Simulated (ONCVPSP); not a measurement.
**Scattering properties, ONCV potential for rubidium**

```
Element                 : Rb (Z = 37)
Generator               : ONCVPSP 4.0.1
Type                    : optimised norm-conserving Vanderbilt (ONCV)
Functional              : PBEsol
Relativity              : fully relativistic
Frozen core             : [Ar] 3d10
Valence charge          : 9
Reference configuration : 4s2 4p6 4d0.5 5s0.5
Partial waves           : 4s+5s: rc 2.25 bohr, ncon 4, nbas 8, qcut 5.5 1/bohr, 2 projectors; 4p: rc 1.80 bohr, ncon 3, nbas 6, qcut 4.7 1/bohr, 2 projectors, debl 3.7 Ha; 4d: rc 4.00 bohr, ncon 4, nbas 7, qcut 2.3 1/bohr, 1 projector
Local potential         : polynomial inside 1.75 bohr (lpopt 2, dvloc0 0 Ha)
Core correction         : Teter function, fcfact 3.25, rcfact 1.2
```

Open shells are filled in proportion to 2j + 1.

The phase is arctan(r·R′/R) of the radial function R(r), unwrapped; energies in Ha, scanned from -3 to 5 Ha. A pole is an energy at which the radial function vanishes at the test radius. The pseudo phase is shifted by a multiple of π to meet the all-electron one at the reference energy, and phase errors are pseudo minus all-electron; the curves can meet again beyond the range given. Levels narrower than the energy grid can be missing from the lists of poles.

**Question.** For each channel, where are the poles, and over which energies does the pseudopotential scatter like the atom?

**Answer.**

```
channel  radius (bohr)  reference energy (Ha)  poles, all-electron       poles, pseudo  unbroken range about the reference energy with phases within 0.05 rad  phase error 1 Ha above the reference energy (rad)
      s           2.28                  -0.10          -0.92, 3.73  -0.95, -0.83, 4.91                                                            -0.8 to 0.6                                             +0.162
   p3/2           1.83                  -0.60                 0.77                0.76                                                        the whole range                                             -0.001
   p1/2           1.83                  -0.64                 0.67                0.66                                                        the whole range                                             -0.001
   d5/2           4.05                  -0.01     0.20, 1.36, 3.30    0.21, 0.56, 2.60                                                              below 0.3                                             -2.496
   d3/2           4.05                  -0.01     0.20, 1.35, 3.29    0.21, 0.61, 2.60                                                              below 0.3                                             -2.439
```

Note: ghosts flagged at negative energy: s at -23.6 eV; GHOST(+) flagged for d3/2 at 17.0 eV. A true bound ghost makes a file unfit for plane-wave use.

Phases in the s channel:

```json
{"E (Ha)": "-2.98", "all-electron": "1.293", "pseudo": "4.428"}
{"E (Ha)": "-2.76", "all-electron": "1.268", "pseudo": "4.402"}
{"E (Ha)": "-2.54", "all-electron": "1.235", "pseudo": "4.367"}
{"E (Ha)": "-2.32", "all-electron": "1.188", "pseudo": "4.318"}
{"E (Ha)": "-2.10", "all-electron": "1.113", "pseudo": "4.239"}
{"E (Ha)": "-1.88", "all-electron": "0.972", "pseudo": "4.091"}
{"E (Ha)": "-1.66", "all-electron": "0.605", "pseudo": "3.707"}
{"E (Ha)": "-1.44", "all-electron": "-0.499", "pseudo": "2.618"}
{"E (Ha)": "-1.22", "all-electron": "-1.272", "pseudo": "1.870"}
{"E (Ha)": "-1.00", "all-electron": "-1.519", "pseudo": "1.612"}
{"E (Ha)": "-0.78", "all-electron": "-1.641", "pseudo": "-1.619"}
{"E (Ha)": "-0.56", "all-electron": "-1.725", "pseudo": "-1.719"}
{"E (Ha)": "-0.34", "all-electron": "-1.800", "pseudo": "-1.798"}
{"E (Ha)": "-0.12", "all-electron": "-1.880", "pseudo": "-1.880"}
{"E (Ha)": "0.10", "all-electron": "-1.981", "pseudo": "-1.980"}
{"E (Ha)": "0.32", "all-electron": "-2.129", "pseudo": "-2.121"}
{"E (Ha)": "0.54", "all-electron": "-2.377", "pseudo": "-2.344"}
{"E (Ha)": "0.76", "all-electron": "-2.822", "pseudo": "-2.720"}
{"E (Ha)": "0.98", "all-electron": "-3.446", "pseudo": "-3.265"}
{"E (Ha)": "1.20", "all-electron": "-3.926", "pseudo": "-3.759"}
{"E (Ha)": "1.42", "all-electron": "-4.192", "pseudo": "-4.064"}
{"E (Ha)": "1.64", "all-electron": "-4.343", "pseudo": "-4.243"}
{"E (Ha)": "1.86", "all-electron": "-4.438", "pseudo": "-4.355"}
{"E (Ha)": "2.08", "all-electron": "-4.503", "pseudo": "-4.431"}
{"E (Ha)": "2.30", "all-electron": "-4.551", "pseudo": "-4.485"}
{"E (Ha)": "2.52", "all-electron": "-4.588", "pseudo": "-4.527"}
{"E (Ha)": "2.74", "all-electron": "-4.618", "pseudo": "-4.559"}
{"E (Ha)": "2.96", "all-electron": "-4.644", "pseudo": "-4.585"}
{"E (Ha)": "3.18", "all-electron": "-4.666", "pseudo": "-4.607"}
{"E (Ha)": "3.40", "all-electron": "-4.686", "pseudo": "-4.626"}
{"E (Ha)": "3.62", "all-electron": "-4.704", "pseudo": "-4.642"}
{"E (Ha)": "3.84", "all-electron": "-4.721", "pseudo": "-4.657"}
{"E (Ha)": "4.06", "all-electron": "-4.738", "pseudo": "-4.670"}
{"E (Ha)": "4.28", "all-electron": "-4.755", "pseudo": "-4.682"}
{"E (Ha)": "4.50", "all-electron": "-4.774", "pseudo": "-4.693"}
{"E (Ha)": "4.72", "all-electron": "-4.793", "pseudo": "-4.704"}
{"E (Ha)": "4.94", "all-electron": "-4.814", "pseudo": "-4.714"}
```

Timing: the ONCVPSP run behind this took 8.4 s on one thread (processor not recorded).
